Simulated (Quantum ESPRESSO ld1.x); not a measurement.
Bk+, configuration [Rn] 5f9 7s1 (the NIST ground configuration).

Method: Dirac Kohn-Sham, relativistic LDA (MacDonald-Vosko exchange, VWN5 correlation), spin-unpolarised, spherical densities, point nucleus; open shells fill j = l - 1/2 first; computed with ld1.x of Quantum ESPRESSO 7.5.

Energy parts (hartree):
total: -32130.27
kinetic: 40533.38
electron-nucleus: -84116.98
Hartree: 11882.66
exchange-correlation: -429.33

Orbitals (lengths in bohr, moments of r in powers of bohr):
| orbital | occ. | eigenvalue (hartree) | <r^2> |
|---|---|---|---|
| 1s1/2 | 2 | -4811.94 | 0.0002262 |
| 2s1/2 | 2 | -918.048 | 0.003303 |
| 2p1/2 | 2 | -886.506 | 0.002252 |
| 2p3/2 | 4 | -705.740 | 0.003409 |
| 3s1/2 | 2 | -235.933 | 0.02140 |
| 3p1/2 | 2 | -221.674 | 0.01912 |
| 3p3/2 | 4 | -179.374 | 0.02516 |
| 3d3/2 | 4 | -157.453 | 0.01872 |
| 3d5/2 | 6 | -149.095 | 0.02031 |
| 4s1/2 | 2 | -62.0557 | 0.09805 |
| 4p1/2 | 2 | -55.5412 | 0.09716 |
| 4p3/2 | 4 | -44.2010 | 0.1235 |
| 4d3/2 | 4 | -34.0177 | 0.1209 |
| 4d5/2 | 6 | -31.9623 | 0.1290 |
| 4f5/2 | 6 | -18.4778 | 0.1187 |
| 4f7/2 | 8 | -17.9159 | 0.1225 |
| 5s1/2 | 2 | -14.2487 | 0.4065 |
| 5p1/2 | 2 | -11.6153 | 0.4363 |
| 5p3/2 | 4 | -8.74322 | 0.5560 |
| 5d3/2 | 4 | -4.91931 | 0.6828 |
| 5d5/2 | 6 | -4.49042 | 0.7333 |
| 5f5/2 | 6 | -0.40117 | 1.869 |
| 5f7/2 | 3 | -0.34771 | 2.051 |
| 6s1/2 | 2 | -2.22174 | 1.997 |
| 6p1/2 | 2 | -1.45425 | 2.523 |
| 6p3/2 | 4 | -1.01306 | 3.537 |
| 7s1/2 | 1 | -0.34925 | 14.52 |

The highest occupied level is 5f7/2 at -9.462 eV. For comparison, the ionisation energy in NIST's Atomic Spectra Database is 11.9 eV (semi-empirical). In exact Kohn-Sham theory the highest level is minus the ionisation energy, but local and semilocal functionals leave it too shallow, through self-interaction and a potential that decays too fast; potentials with the right tail come closer.

Beside tabulated values, note that spin-unpolarised runs miss the spin-polarisation part of the exchange energy of open shells.

The calculation behind this took 1 s (wall time) on one thread (processor not recorded).
